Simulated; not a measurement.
`F/C=C(\F)C(F)F` → `FC=C(F)F` + `[CH]F` at 500 K and 1 bar (formal loss of a carbene).

Gas-phase electronic energies from the program, PBE0-D4/def2-TZVP geometries. CCSD(T)/CBS is the MP2 limit (def2-TZVPP, def2-QZVPP) plus CCSD(T) − MP2 in def2-TZVPP, frozen cores. This one scheme is used for every species. Each species was taken in one conformer, which may not be the lowest.

```tsv
species	CCSD(T)/CBS energy (Eh)	H − E (kJ/mol)	S (J/(mol·K))
`F/C=C(\F)C(F)F`	-514.47128	176.4	401.0
`FC=C(F)F`	-376.01861	108.1	332.1
`[CH]F`	-138.29972	50.0	241.9
```

H − E and S are ideal-gas, rigid-rotor, harmonic terms from PBE0-D4/def2-TZVP, for one conformer and one mirror image of each species. 1 Eh = 2625.50 kJ/mol, R = 8.31446 J/(mol·K).

Problem. By hand: ΔE, ΔH, ΔS and ΔG.

Solution. ΔE = (-376.01861) + (-138.29972) − (-514.47128) = 0.15295 Eh = 401.6 kJ/mol. Δ(H − E) = 108.1 + 50.0 − 176.4 = -18.3, so ΔH = 383.3 kJ/mol. ΔS = 332.1 + 241.9 − 401.0 = 173.0 J/(mol·K). ΔG = 383.3 − 500 × (173.0)/1000 = 296.8 kJ/mol.

Problem. By hand: the equilibrium constant, and the temperature at which ΔG would vanish if ΔH and ΔS stayed fixed.

Solution. log₁₀ K = −ΔG/(RT ln 10) = -31.0. ΔG = 0 at ΔH/ΔS = 2216 K.

The number of gas molecules changes by +1, which sets the sign of ΔS. A doubt of 5 kJ/mol in ΔE shifts log₁₀ K by 0.5 here. Other conformers and mirror images would add mixing entropy, several J/(mol·K) or more a flexible species. These are equilibria of isolated gas molecules and say nothing of rates. Largest T1 diagnostic: 0.018 (customary marks: 0.02 for closed shells, 0.045 for open ones).

Wall-clock times of runs on species here (3 to 9 atoms): PBE0-D4/def2-TZVPP single point (3 runs), 0.71 to 2.8 s each; PBE0-D4/def2-TZVP relaxation (3 runs), 6 to 31 s each; MP2/def2-QZVPP single point (2 runs), 7.5 to 23 s each; PBE0-D4/def2-TZVP vibrational analysis (3 runs), 5.5 s to 2.4 min each. They ran on 2 to 4 threads of Arm Neoverse V1 (where recorded). Some hosts were shared, so the times are rough. The program was a development build.
